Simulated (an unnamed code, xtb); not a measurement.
# C4H3FN2O2: 7 structures ranked

7 gas-phase structures of C4H3FN2O2, from a drawn sample of its isomers (lower ones may exist). Each was relaxed with GFN2-xTB; where two conformers were screened, the lower at r2SCAN-D4/def2-SVP is listed:

A. `O=C(O)c1nc[nH]c1F`, a singlet
B. `CC(=O)c1nnc(F)o1`, a singlet
C. `O=COc1[nH]ncc1F`, a singlet
D. `O=C(O)c1cc(F)[nH]n1`, a singlet
E. `O=COc1cc(F)[nH]n1`, a singlet
F. `O=C(O)c1c[nH]c(F)n1`, a singlet
G. `O=COc1c[nH]nc1F`, a singlet

Question: Make a reasoned guess at their ranking by r2SCAN-D4/def2-SVP single-point energy.

Answer: Calculated order at r2SCAN-D4/def2-SVP: F (0.0), A (23.9), D (65.6), E (132.6), G (147.8), C (157.5), B (181.6) kJ/mol.

Energies above the lowest of each column, in kJ/mol; the last columns are at PBE-D3(BJ)/def2-SVP geometries and were run for some of them only (a dash: not run or not comparable):

| structure | GFN2-xTB | HF/STO-3G | r2SCAN-D4/def2-SVP | PBE-D3(BJ)/def2-SVP | CCSD(T)/def2-SVP + ΔMP2/def2-TZVPP |
| --- | --- | --- | --- | --- | --- |
| F | 0.0 | 0.0 | 0.0 | 0.0 | 0.0 |
| A | 13.1 | 9.2 | 23.9 | 21.1 | 24.6 |
| D | 58.3 | 46.5 | 65.6 | 58.9 | 64.7 |
| E | 79.3 | 64.9 | 132.6 | – | – |
| G | 94.5 | 75.7 | 147.8 | – | – |
| C | 86.0 | 81.9 | 157.5 | – | – |
| B | 116.9 | 19.7 | 181.6 | – | – |

Every level run on F puts it lowest or level with the lowest. Flexible structures stand in one conformer each, not always the lowest. Frequencies (GFN2-xTB) were run for A, D, F alone. ΔMP2 is the change of the MP2 energy from the smaller to the larger basis.

Over these structures GFN2-xTB departs from r2SCAN-D4/def2-SVP by 26.8 kJ/mol on average once a common shift is removed. The r2SCAN-D4/def2-SVP energy: about 2.1 s on a shared host (unnamed code).

Hardware used for the timed runs behind this: 4 threads of Arm Neoverse V1. The machines were shared, and the unnamed code was a development build.
